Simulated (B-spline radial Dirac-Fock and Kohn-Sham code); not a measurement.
## Magnetic form factor of the 5f shell of Bk

System: neutral berkelium, [Rn] 5f9 6d2 (an excited configuration).

Level of theory: Dirac-Fock densities; a radial B-spline solver. ⟨j_K⟩ is the integral of the 5f radial density with the spherical Bessel function j_K(4πsr), s = sin θ/λ.

| s (Å⁻¹) | ⟨j0⟩ | ⟨j2⟩ | ⟨j4⟩ | ⟨j6⟩ |
| --- | --- | --- | --- | --- |
| 0 | 1.0000 | 0.0000 | 0.0000 | 0.0000 |
| 0.04 | 0.9782 | 0.0087 | 0.0000 | 0.0000 |
| 0.05 | 0.9663 | 0.0133 | 0.0001 | 0.0000 |
| 0.06 | 0.9519 | 0.0189 | 0.0002 | 0.0000 |
| 0.08 | 0.9168 | 0.0324 | 0.0006 | 0.0000 |
| 0.09 | 0.8964 | 0.0401 | 0.0010 | 0.0000 |
| 0.11 | 0.8508 | 0.0568 | 0.0021 | 0.0001 |
| 0.14 | 0.7733 | 0.0839 | 0.0047 | 0.0003 |
| 0.17 | 0.6895 | 0.1111 | 0.0088 | 0.0007 |
| 0.22 | 0.5471 | 0.1519 | 0.0187 | 0.0021 |
| 0.27 | 0.4137 | 0.1824 | 0.0315 | 0.0048 |
| 0.33 | 0.2765 | 0.2029 | 0.0488 | 0.0096 |
| 0.4 | 0.1541 | 0.2063 | 0.0685 | 0.0173 |
| 0.5 | 0.0447 | 0.1835 | 0.0903 | 0.0301 |
| 0.61 | -0.0092 | 0.1400 | 0.1022 | 0.0440 |
| 0.76 | -0.0205 | 0.0789 | 0.0991 | 0.0580 |
| 0.93 | -0.0029 | 0.0294 | 0.0789 | 0.0639 |
| 1.15 | 0.0180 | 0.0004 | 0.0463 | 0.0578 |
| 1.41 | 0.0237 | -0.0033 | 0.0172 | 0.0408 |

Radial moments of the shell: ⟨r²⟩ = 1.878, ⟨r⁴⟩ = 8.706, ⟨r⁶⟩ = 99.17 in powers of bohr.

Values without a named source are computed, but for edge energies of neutral atoms, which are taken from tables.
